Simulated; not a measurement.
Species: Rf I. Configuration: [Rn] 5f14 6d1 7s2 7f1 (not the ground configuration). Method: Dirac Kohn-Sham, PBE, spin-unpolarised, spherical densities, point nucleus; open shells fill j = l - 1/2 first; computed with a radial shooting solver on a logarithmic mesh with Libxc functionals.

Spin-orbit splittings of the eigenvalues, e(l+1/2) - e(l-1/2), with zeta = 2 splitting/(2l+1) and mean radii in bohr:

shell  occ.  splitting (eV)   zeta (eV)  <r> j=l-1/2  <r> j=l+1/2
2p        6            7211        4807      0.03659      0.04864
3p        6            1714        1143       0.1129       0.1344
3d       10           317.4       126.9       0.1151       0.1211
4p        6           473.5       315.7       0.2574       0.2977
4d       10           81.64       32.66       0.2904       0.3016
4f       14           23.20       6.628       0.2827       0.2880
5p        6           126.8       84.56       0.5389       0.6224
5d       10           18.45       7.382       0.6733       0.7009
5f       14           2.982      0.8521       0.9284       0.9583
6p        6           20.56       13.71        1.259        1.533
6d        1           1.093      0.4370        2.368        2.550
7f        1       0.0002046  0.00005845        28.50        28.49

Time and hardware: the run behind this needed 0.43 s on one thread (processor not recorded).
